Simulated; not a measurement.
Reactions of CH10BNSi2 (`CBN([SiH3])[SiH3]`).

Computed with an electronic-structure code on PBE0-D4/def2-TZVP structures; ΔE is electronic, products minus reactants. CCSD(T)/CBS is the MP2 limit (def2-TZVPP, def2-QZVPP) plus CCSD(T) − MP2 in def2-TZVPP, frozen cores. This one scheme is used for every species. Functionals use def2-TZVPP. def2 core potentials past Kr. For Ge, Te, W outer-core shells are correlated without core-valence functions, which leaves a few kJ/mol of doubt a bond. Scalar relativity is left out up to krypton. Each species was taken in one conformer, which may not be the lowest.

```json
{"reaction": "`CBN([SiH3])[SiH3]` + `NC(O)(F)F` → `OC(F)(F)N[SiH3]` + `CBN[SiH3]`", "PBE0-D4 (kJ/mol)": "-9", "MP2/CBS(def2) (kJ/mol)": "-9", "PBE-D4 (kJ/mol)": "-10", "CCSD(T)/CBS(def2) (kJ/mol)": "-9"}
{"reaction": "`CBN([SiH3])[SiH3]` + `C[N](C)[W]([OH])(=[S])=[S]` → `C[O][W](=[S])(=[S])[N](C)C` + `BN([SiH3])[SiH3]`", "PBE0-D4 (kJ/mol)": "87", "MP2/CBS(def2) (kJ/mol)": "87", "PBE-D4 (kJ/mol)": "85", "CCSD(T)/CBS(def2) (kJ/mol)": "85"}
{"reaction": "`CBN([SiH3])[SiH3]` + CH₃NH₂ → `CBNC` + `[SiH3]N[SiH3]`", "PBE0-D4 (kJ/mol)": "-34", "MP2/CBS(def2) (kJ/mol)": "-32", "PBE-D4 (kJ/mol)": "-34", "CCSD(T)/CBS(def2) (kJ/mol)": "-32"}
{"reaction": "`CBN([SiH3])[SiH3]` + `[CH3][AlH][TeH]` → `[CH3][AlH][Te][SiH3]` + `CBN[SiH3]`", "PBE0-D4 (kJ/mol)": "-34", "MP2/CBS(def2) (kJ/mol)": "-32", "PBE-D4 (kJ/mol)": "-35", "CCSD(T)/CBS(def2) (kJ/mol)": "-27"}
{"reaction": "`CBN([SiH3])[SiH3]` + `NBN` → `CBNBN` + `[SiH3]N[SiH3]`", "PBE0-D4 (kJ/mol)": "-6", "MP2/CBS(def2) (kJ/mol)": "-6", "PBE-D4 (kJ/mol)": "-5", "CCSD(T)/CBS(def2) (kJ/mol)": "-8"}
{"reaction": "`CBN([SiH3])[SiH3]` + `[SiH3]SS` → `[SiH3]SS[SiH3]` + `CBN[SiH3]`", "PBE0-D4 (kJ/mol)": "-29", "MP2/CBS(def2) (kJ/mol)": "-26", "PBE-D4 (kJ/mol)": "-32", "CCSD(T)/CBS(def2) (kJ/mol)": "-23"}
{"reaction": "`CBN([SiH3])[SiH3]` + `[SH][GeH3]` → `CB[S][GeH3]` + `[SiH3]N[SiH3]`", "PBE0-D4 (kJ/mol)": "20", "MP2/CBS(def2) (kJ/mol)": "19", "PBE-D4 (kJ/mol)": "19", "CCSD(T)/CBS(def2) (kJ/mol)": "22"}
{"reaction": "`CBN([SiH3])[SiH3]` + `C=C=C(O)Cl` → `C=C=C(Cl)O[SiH3]` + `CBN[SiH3]`", "PBE0-D4 (kJ/mol)": "-42", "MP2/CBS(def2) (kJ/mol)": "-47", "PBE-D4 (kJ/mol)": "-42", "CCSD(T)/CBS(def2) (kJ/mol)": "-46"}
{"reaction": "`CBN([SiH3])[SiH3]` + `CCC(=O)O` → `CCC(=O)OC` + `BN([SiH3])[SiH3]`", "PBE0-D4 (kJ/mol)": "90", "MP2/CBS(def2) (kJ/mol)": "90", "PBE-D4 (kJ/mol)": "89", "CCSD(T)/CBS(def2) (kJ/mol)": "85"}
{"reaction": "`CBN([SiH3])[SiH3]` + `O[SiH]([SiH3])[GeH3]` → `CB[SiH](O)[SiH3]` + `[SiH3][N]([SiH3])[GeH3]`", "PBE0-D4 (kJ/mol)": "145", "MP2/CBS(def2) (kJ/mol)": "142", "PBE-D4 (kJ/mol)": "145", "CCSD(T)/CBS(def2) (kJ/mol)": "140"}
```

Largest T1 diagnostic: 0.021, for `C[N](C)[W]([OH])(=[S])=[S]`.

Wall times of runs on species here (6 to 17 atoms): PBE-D4/def2-TZVPP single point (25 runs), 1.1 to 8 s each on 2 to 4 threads, plus one NVIDIA H100 GPU for 3 of the runs; PBE0-D4/def2-TZVPP single point (25 runs), 1.1 to 9.5 s each on 2 to 4 threads, plus one NVIDIA H100 GPU for 3 of the runs; CCSD(T)/def2-QZVPP single point, 17 s on one NVIDIA H100 GPU, with 2 threads; PBE0-D4/def2-TZVP relaxation (25 runs), 4.4 s to 2.6 min each on 2 to 4 threads, plus one NVIDIA H100 GPU for 4 of the runs; CCSD(T)/def2-TZVPP single point (25 runs), 7 s to 13 min each on 2 to 4 threads, plus one NVIDIA H100 GPU for 5 of the runs; PBE0-D4/def2-TZVP vibrational analysis (18 runs), 25 s to 4 min each on 2 to 4 threads, plus one NVIDIA H100 GPU for 3 of the runs. They ran on various AMD EPYC, Arm Neoverse and Intel Xeon processors (where recorded). Some hosts and some GPUs were shared, and the program was a development build.
